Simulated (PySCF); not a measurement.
Species: trans-Si(py)2Cl4, C₁₀H₁₀Cl₄N₂Si.
Bonds: Si1–N2, Si1–N13, Si1–Cl24, Si1–Cl25, Si1–Cl26, Si1–Cl27, N2–C3, N2–C7, C3–C4, C4–C5, C5–C6, C6–C7, N13–C14, N13–C18, C14–C15, C15–C16, C16–C17, C17–C18. Hydrogens: H8 on C3; H9 on C4; H10 on C5; H11 on C6; H12 on C7; H19 on C14; H20 on C15; H21 on C16; H22 on C17; H23 on C18.

NICS is the negative of the GIAO shielding at a point without a nucleus: at the ring centre (0) and 1 Å above and below it (1); zz is the component along the ring normal. Level: GIAO PBE0/pcSseg-1 (PySCF, non-relativistic, gas phase) on the PBE0-D3(BJ)/def2-SVP geometry, one conformer.

Ring bond lengths (Å), with Mayer bond orders in brackets: N2–C3 1.339 (1.32), C3–C4 1.387 (1.44), C4–C5 1.392 (1.41), C5–C6 1.392 (1.41), C6–C7 1.387 (1.44), C7–N2 1.339 (1.32); N13–C14 1.339 (1.32), C14–C15 1.387 (1.44), C15–C16 1.392 (1.41), C16–C17 1.392 (1.41), C17–C18 1.387 (1.44), C18–N13 1.339 (1.32).

Problem. What do the NICS probes read (ppm)?

Solution. 
```tsv
ring	type	NICS(0)	NICS(1), two faces	NICS(1)zz, two faces	rms pucker (Å)	centre to ring atoms, mean (Å)
N2–C3–C4–C5–C6–C7	6-membered ring with N	-7.9	-10.6 / -10.6	-25.2 / -25.2	0.00	1.37
N13–C14–C15–C16–C17–C18	6-membered ring with N	-7.9	-10.6 / -10.6	-25.2 / -25.2	0.00	1.37
```

Problem. What can be read from them?

Solution. 
- N2–C3–C4–C5–C6–C7: mean NICS(1)zz -25.2 ppm, shielded.
- N13–C14–C15–C16–C17–C18: mean NICS(1)zz -25.2 ppm, shielded.

Problem. Give the inner angles of the rings and the Hirshfeld charges of the ring atoms.

Solution. 
- N2–C3–C4–C5–C6–C7: N2 119.9° (-0.046 e), C3 121.7° (+0.047 e), C4 119.0° (-0.035 e), C5 118.8° (-0.005 e), C6 119.0° (-0.035 e), C7 121.7° (+0.047 e); sum 720.0° against 720° for a flat convex ring.
- N13–C14–C15–C16–C17–C18: N13 119.9° (-0.046 e), C14 121.7° (+0.047 e), C15 119.0° (-0.035 e), C16 118.8° (-0.005 e), C17 119.0° (-0.035 e), C18 121.7° (+0.047 e); sum 720.0° against 720° for a flat convex ring.

Problem. How do the values depend on the level or the medium?

Solution. 
```json
{"level": "PBE0/pcSseg-1, gas", "NICS(0), N2–C3–C4–C5–C6–C7": "-7.9", "mean NICS(1)zz, N2–C3–C4–C5–C6–C7": "-25.2", "NICS(0), N13–C14–C15–C16–C17–C18": "-7.9", "mean NICS(1)zz, N13–C14–C15–C16–C17–C18": "-25.2"}
{"level": "wB97X-D/pcSseg-1, gas", "NICS(0), N2–C3–C4–C5–C6–C7": "-8.0", "mean NICS(1)zz, N2–C3–C4–C5–C6–C7": "-25.5", "NICS(0), N13–C14–C15–C16–C17–C18": "-8.0", "mean NICS(1)zz, N13–C14–C15–C16–C17–C18": "-25.5"}
```

The geometry is the same throughout.

Wall times with 27 atoms in the input: PBE0/pcSseg-1 NMR shielding, 2.1 min; wB97X-D/pcSseg-1 NMR shielding, 2.6 min. They ran on 2 threads of Intel Xeon 6975P-C. The times give a sense of scale, and aren't a controlled comparison. The hosts were shared, so the times are rough.
